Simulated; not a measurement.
Basis-set series for CH₅GeInS, SMILES `[CH3][In]1[S][GeH2]1`. Total charge 0; spin multiplicity 1. In: def2 effective core potential. The structure was optimised at the PBE0-D4/def2-TZVP level.

```json
{"functional": "PBE0-D4", "basis": "def2-SVP", "functions": "115", "energy (Eh)": "-2705.60869", "HOMO (eV)": "-6.04", "LUMO (eV)": "-1.48"}
{"functional": "PBE0-D4", "basis": "def2-TZVPP", "functions": "241", "energy (Eh)": "-2706.06377", "HOMO (eV)": "-6.10", "LUMO (eV)": "-1.58"}
{"functional": "ωB97M-V", "basis": "def2-SVP", "functions": "115", "energy (Eh)": "-2705.82675", "HOMO (eV)": "-7.89", "LUMO (eV)": "0.13"}
{"functional": "ωB97M-V", "basis": "def2-TZVPP", "functions": "241", "energy (Eh)": "-2706.28355", "HOMO (eV)": "-7.99", "LUMO (eV)": "-0.05"}
```

Task: Give the rows for def2-QZVPP. (Best estimate.)

Result: Computed: 
| functional | basis | functions | energy (Eh) | HOMO (eV) | LUMO (eV) |
| --- | --- | --- | --- | --- | --- |
| PBE0-D4 | def2-QZVPP | 448 | -2706.12443 | -6.11 | -1.60 |
| ωB97M-V | def2-QZVPP | 448 | -2706.34248 | -8.01 | -0.11 |

Scalar relativity is left out up to krypton.

Wall-clock times of runs on this molecule (9 atoms): PBE0-D4/def2-SVP single point, 1.2 s; B97M-V/def2-TZVPP single point, 6 s; wB97M-V/def2-TZVPP single point, 8.5 s; PBE0-D4/def2-TZVP vibrational analysis, 2 min. They ran on 4 threads of Intel Xeon Platinum 8488C. The hosts were shared with other jobs. The program was a development build.
